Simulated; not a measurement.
`CC[O][GaH2]` + `C[SiH]1CN1` → `C[Si@H]1N[C@@H]1[GaH2]` + `CCO`  (formal exchange of groups at a Ga–O bond)

Gas-phase electronic energies from the program, PBE0-D4/def2-TZVP geometries. CCSD(T)/CBS adds triple-zeta CCSD(T) − MP2 to the extrapolated MP2 energy (def2 sets, frozen cores). DFT in def2-TZVPP. B3LYP here is the variant with VWN-RPA as its local correlation; programs differ in this. For Ga outer-core shells are correlated without core-valence functions, which leaves a few kJ/mol of doubt a bond. Scalar relativity is left out up to krypton. One conformer a species, not always the lowest.

| level | ΔE (eV) |
| --- | --- |
| PBE | 0.60 |
| B3LYP | 0.69 |

(1) What does CCSD(T)/CBS give? (An estimate is asked.)

Largest T1 diagnostic among the species: 0.014.

## Answers

(1) The calculation gave: +0.59 eV. The listed levels differ from it by 0.01, 0.10 eV.

In def2-TZVPP, CCSD(T) changes the Hartree–Fock value by −0.13 eV (the triples alone add −0.02 eV) and MP2 changes it by −0.14 eV.

CCSD(T)/CBS has its own doubt, a few kJ/mol and more with outer-core shells, so smaller differences from it don't rank the levels.

Wall-clock times of runs on species here: CCSD(T)/def2-TZVPP single point (4 runs), 4.4 s to 6.7 min each. They ran on 2 to 4 threads of AMD EPYC 7R13 or Arm Neoverse V2 (where recorded), plus one NVIDIA H100 GPU for one of the runs. Some shared hosts and GPUs; development build.
